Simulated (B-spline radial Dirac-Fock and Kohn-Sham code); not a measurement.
2p3/2 emission of Bk³⁺

System: berkelium as Bk³⁺, 1s2 2s2 2p6 3s2 3p6 3d10 4s2 4p6 4d10 4f14 5s2 5p6 5d10 5f8 6s2 6p6, inside a Watson sphere of charge -3 and radius 1.8 Å (a model of the Madelung potential; inside it an electron's potential energy is raised by 24.0 eV).

The run's input, task.json:

```json
{"items": [{
  "Z": 97,
  "q": 3,
  "cfg": [[1, 0, 2], [2, 0, 2], [2, 1, 6], [3, 0, 2], [3, 1, 6], [3, 2, 10], [4, 0, 2], [4, 1, 6], [4, 2, 10], [4, 3, 14], [5, 0, 2], [5, 1, 6], [5, 2, 10], [5, 3, 8], [6, 0, 2], [6, 1, 6]],
  "A": 247,
  "rrms": 5.8153,
  "watson": [-3, 1.8],
  "do": ["binding", "quiet", "decay"],
  "holes": ["K", "L1", "L2", "L3", "M1", "M2", "M3", "M4", "M5", "N1", "N2", "N3", "N4", "N5", "N6", "N7"]
}]}
```

Command: `python xray_run.py task.json out`

These are calculated numbers from a radial B-spline solver; the model is independent-particle radiative and Coulomb Auger rates from relativistic LDA hole-state orbitals, with Dirac-Fock energies.

| line | multipole | energy (eV) | rate (s⁻¹) | share (%) |
| --- | --- | --- | --- | --- |
| Lℓ | E1 | 12880.3 | 3.39e+14 | 4.88 |
| L3-M2 | E2 | 13286.7 | 4.49e+12 | 0.0645 |
| L3-M3 | E2 | 14449.2 | 4.11e+12 | 0.0591 |
| Lα2 | E1 | 15079.1 | 5.27e+14 | 7.57 |
| Lα1 | E1 | 15304.8 | 4.63e+15 | 66.4 |
| Lβ6 | E1 | 17679.3 | 8.79e+13 | 1.26 |
| Lβ15 | E1 | 18474.8 | 1.08e+14 | 1.55 |
| Lβ2 | E1 | 18531.4 | 9.94e+14 | 14.3 |
| L3-N6 | E2 | 18921.7 | 1.71e+12 | 0.0246 |
| L3-N7 | E2 | 18936.5 | 9.37e+12 | 0.135 |
| Lβ7 | E1 | 19029.5 | 2.37e+13 | 0.340 |
| L3-O4 | E1 | 19300.0 | 2.23e+13 | 0.320 |
| Lβ5 | E1 | 19311.7 | 2.06e+14 | 2.96 |
| L3-P1 | E1 | 19379.0 | 4.95e+12 | 0.0710 |

The listed lines hold 99.9 % of the radiative rate. The radiative width is 4.58 eV in the length form and 4.65 eV in the velocity form; the two differ because the transition energies are not eigenvalue differences of the potential that gave the orbitals.
